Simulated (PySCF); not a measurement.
# Two-component Hartree-Fock for Db(60+) (dubnium, charge +60)

Start: [Kr] 4d9; 4d3/2 filled at m_j = -3/2, -1/2, +1/2, +3/2; 4d5/2 filled at m_j = -3/2, -1/2, +1/2, +3/2, +5/2. Calculated with PySCF 2.14 in an even-tempered Gaussian basis (16 s from 11 bohr⁻², ratio 2.8; 14 p from 14 bohr⁻², ratio 2.8; 9 d from 14 bohr⁻², ratio 2.8; 3 f from 58 bohr⁻², ratio 3): generalised Hartree-Fock with the X2C-1e Hamiltonian and a Gaussian nucleus; one run each with spin-orbit coupling (SO) switched off, then screened by Boettger's factors.

| spinor shell | electrons | ε, spin-free (eV) | ε, screened SO (eV) | weight of nominal j (screened SO) | rms radius, screened SO (bohr) |
| --- | --- | --- | --- | --- | --- |
| 1s1/2 | 2 | -165253.9 | -165060.3 | 1.000 | 0.0123 |
| 2s1/2 | 2 | -35480.8 | -35418.1 | 1.000 | 0.0500 |
| 2p1/2 | 2 | -28660.5 | -34409.6 | 1.000 | 0.0412 |
| 2p3/2 | 4 | -28660.5 | -26855.8 | 1.000 | 0.0526 |
| 3s1/2 | 2 | -11819.6 | -11798.4 | 1.000 | 0.128 |
| 3p1/2 | 2 | -9943.8 | -11340.6 | 1.000 | 0.120 |
| 3p3/2 | 4 | -9943.8 | -9483.8 | 1.000 | 0.142 |
| 3d3/2 | 4 | -8611.9 | -8813.1 | 1.000 | 0.122 |
| 3d5/2 | 6 | -8611.9 | -8466.0 | 1.000 | 0.127 |
| 4s1/2 | 2 | -5302.0 | -5294.6 | 1.000 | 0.266 |
| 4p1/2 | 2 | -4630.2 | -5093.3 | 1.000 | 0.261 |
| 4p3/2 | 4 | -4630.2 | -4475.0 | 1.000 | 0.299 |
| 4d3/2 | 4 | -4111.0 | -4177.4 | 0.999 | 0.281 |
| 4d5/2 | 5 | -4111.0 | -4062.1 | 1.000 | 0.290 |

```csv
quantity,spin-free,screened SO
E (hartree),-36641.79004,-36865.75632
M_J,5/2,5/2
⟨J²⟩,8.750,8.750
⟨L²⟩,6.000,6.451
⟨S²⟩,0.750,1.201
```

Each row is a mean over spinors that exchange with the open shell spreads, by up to 21.953 eV (4p3/2).

Breit and QED terms are absent; they matter most for the inner s and p1/2 levels.

Densities and radii are taken from the X2C orbitals without a picture-change correction, which distorts them close to the nucleus.

Without spin-orbit coupling the j labels of p, d and f shells carry no meaning; the spin-free column gives the mean over the occupied spinors of each nl shell.
